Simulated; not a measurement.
The protactinium ion Pa31+, 60 electrons, occupied as [Kr] 4d10 4f14. All-electron calculation, scalar-relativistic Kohn-Sham, r2SCAN, spin-polarised, spherical densities, finite nucleus; meta-GGA in the generalised Kohn-Sham scheme; Fermi nuclear charge, rms radius 5.6995 fm. Program: a radial shooting solver on a logarithmic mesh with Libxc functionals.

X-ray form factor f0, the Fourier transform of the density (f0(0) = 60):

sin(theta)/lambda (1/angstrom),f0 (electrons)
0.05,59.910
0.1,59.641
0.15,59.196
0.2,58.581
0.25,57.805
0.3,56.877
0.4,54.613
0.5,51.897
0.6,48.851
0.8,42.269
1,35.774
1.25,28.729
1.5,23.365
2,17.106

Timing: the run behind this took 0.23 s of wall time on one thread (processor not recorded).
